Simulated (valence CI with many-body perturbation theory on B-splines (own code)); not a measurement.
# Mc¹⁰⁸⁺: what each term of the Hamiltonian does

Computed by relativistic CI+MBPT: five valence electrons over a frozen Dirac-Fock core [He], radial functions for each j: 9 s, 9 p, 8 d, 6 f, 3 g, 1 h, with the one-electron correlation potential Σ1 (screened to all orders), the two-electron term Σ2, the three-electron term Σ3, Breit, model QED; selected single and double excitations, second order for the rest (own B-spline code, finite nucleus).

The last digits are not significant, and no measured levels were compared; by estimate large intervals hold to a few tenths of a per cent, small ones and those within an open d or f shell to about a per cent. Among the levels kept, up to 1800 cm⁻¹ of a level comes from second order outside the variational space, and about a tenth of that is noise between levels of different J, which matters for small intervals. The start configuration was taken from a lighter ion of the sequence.

Each rung adds one term. CI alone is the Dirac-Coulomb CI over the frozen core; QED comes last and gives the full result, which names the levels. Energies are above (2s^2 2p1/2^2 2p3/2) J=3/2 on the same rung, in eV.

Levels are named by their leading jj configuration (3d3/2^4 stands for four electrons in 3d with j = 3/2), which in mixed levels can hold well under half, so a name can repeat and another be missing. Letters in brackets count levels of one name in rising energy.

```
                       Level  CI alone
  (2s^2 2p1/2 2p3/2^2) J=3/2     13152
  (2s^2 2p1/2 2p3/2^2) J=5/2     13200
  (2s^2 2p1/2 2p3/2^2) J=1/2     13270
  (2s 2p1/2^2 2p3/2^2) J=5/2     13745
  (2s 2p1/2^2 2p3/2^2) J=1/2     13912
  (2s 2p1/2^2 2p3/2^2) J=3/2     13938
     (2s^2 2p1/2^2 3s) J=1/2     19766
  (2s^2 2p1/2^2 3p1/2) J=1/2     19942
  (2s^2 2p1/2^2 3p3/2) J=3/2     23820
  (2s^2 2p1/2^2 3d3/2) J=3/2     23971
  (2s^2 2p1/2^2 3d5/2) J=5/2     24721
        (2s^2 2p3/2^3) J=3/2     26511
(2s 2p1/2 2p3/2^3) J=3/2 [a]     26965
    (2s 2p1/2 2p3/2^3) J=5/2     27049
(2s 2p1/2 2p3/2^3) J=3/2 [b]     27177
    (2s 2p1/2 2p3/2^3) J=1/2     27164
```

(1) What do these energies become with core correlation, Breit and QED?

(2) How does the ionisation energy move along the ladder, and which term matters most?

## Answers

(1) (2s^2 2p1/2 2p3/2^2) J=3/2 12978 (-173.9); (2s^2 2p1/2 2p3/2^2) J=5/2 12986 (-213.5); (2s^2 2p1/2 2p3/2^2) J=1/2 13108 (-161.2); (2s 2p1/2^2 2p3/2^2) J=5/2 13564 (-181.8); (2s 2p1/2^2 2p3/2^2) J=1/2 13776 (-135.5); (2s 2p1/2^2 2p3/2^2) J=3/2 13781 (-157.0); (2s^2 2p1/2^2 3s) J=1/2 19762 (-4.0); (2s^2 2p1/2^2 3p1/2) J=1/2 19942 (+0.1); (2s^2 2p1/2^2 3p3/2) J=3/2 23773 (-46.1); (2s^2 2p1/2^2 3d3/2) J=3/2 23922 (-49.3); (2s^2 2p1/2^2 3d5/2) J=5/2 24659 (-62.2); (2s^2 2p3/2^3) J=3/2 26186 (-325.6); (2s 2p1/2 2p3/2^3) J=3/2 [a] 26643 (-321.5); (2s 2p1/2 2p3/2^3) J=5/2 26674 (-374.4); (2s 2p1/2 2p3/2^3) J=3/2 [b] 26836 (-341.4); (2s 2p1/2 2p3/2^3) J=1/2 26841 (-323.0).

(2) CI alone 43058, + Σ1 43059, + Σ2 43059, + Σ3 43059, + Breit 43014, + QED 42993 eV. The largest step is Breit, -45 eV.

Time and hardware: the calculation behind this took 2.7 min of wall time on one thread of Arm Neoverse V1. The host was shared with other jobs.
